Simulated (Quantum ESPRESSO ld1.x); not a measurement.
Values are calculated unless marked as measured or tabulated.
Task: Species: Th2+. Configuration: [Xe] 4f14 5d10 5f1 6s1.75 6p6 6d1 7d0.25 (fractional occupations, a model configuration). Level of theory: Dirac Kohn-Sham, HCTH/120, spin-unpolarised, spherical densities, point nucleus; open shells fill j = l - 1/2 first (ld1.x of Quantum ESPRESSO 7.5). Some entries of the table are withheld. Estimate them.

orbital  occ.  eigenvalue (eV)  <r^2> (bohr^2)  <1/r> (bohr^-1)
1s1/2       2      -109802.101       0.0002782              (1)
2s1/2       2       -20363.420        0.004113            29.75
2p1/2       2       -19621.639        0.002849              (2)
2p3/2       4       -16188.014        0.004016              (3)
3s1/2       2        -5114.064         0.02660            10.84
3p1/2       2        -4777.790         0.02395              (4)
3p3/2       4        -3990.807         0.03011              (5)
3d3/2       4        -3455.740         0.02264            8.684
3d5/2       6        -3294.008         0.02429            8.280
4s1/2       2        -1294.697          0.1240            4.643
4p1/2       2        -1144.359          0.1241            4.531
4p3/2       4         -941.121          0.1523            3.854
4d3/2       4         -700.767          0.1526            3.673
4d5/2       6         -663.108          0.1617            3.531
4f5/2       6         -347.164          0.1580            3.256
4f7/2       8         -337.536          0.1626            3.202
5s1/2       2         -293.803             (6)            2.041
5p1/2       2         -236.518          0.5948            1.928
5p3/2       4         -189.819          0.7311            1.680
5d3/2       4         -106.200          0.9473            1.454
5d5/2       6          -99.334           1.008            1.402
6s1/2    1.75          -57.748           2.658           0.8599
6p1/2       2          -41.412           3.333           0.7609
6p3/2       4          -33.664           4.227           0.6628
5f5/2       1          -15.990           3.056           0.8483
5f7/2       0          -15.345           3.229           0.8269
6d3/2       1          -15.244           8.701           0.4606
6d5/2       0          -14.604           9.362           0.4428
7d3/2    0.25           -6.395           48.90           0.1947
7d5/2       0           -6.259           50.94           0.1914

Result: 
(1) 1s1/2 <1/r> (bohr^-1): 118.3
(2) 2p1/2 <1/r> (bohr^-1): 29.64
(3) 2p3/2 <1/r> (bohr^-1): 22.22
(4) 3p1/2 <1/r> (bohr^-1): 10.74
(5) 3p3/2 <1/r> (bohr^-1): 8.778
(6) 5s1/2 <r^2> (bohr^2): 0.5434

Timing: the run behind this needed 1.7 s on one thread (processor not recorded).
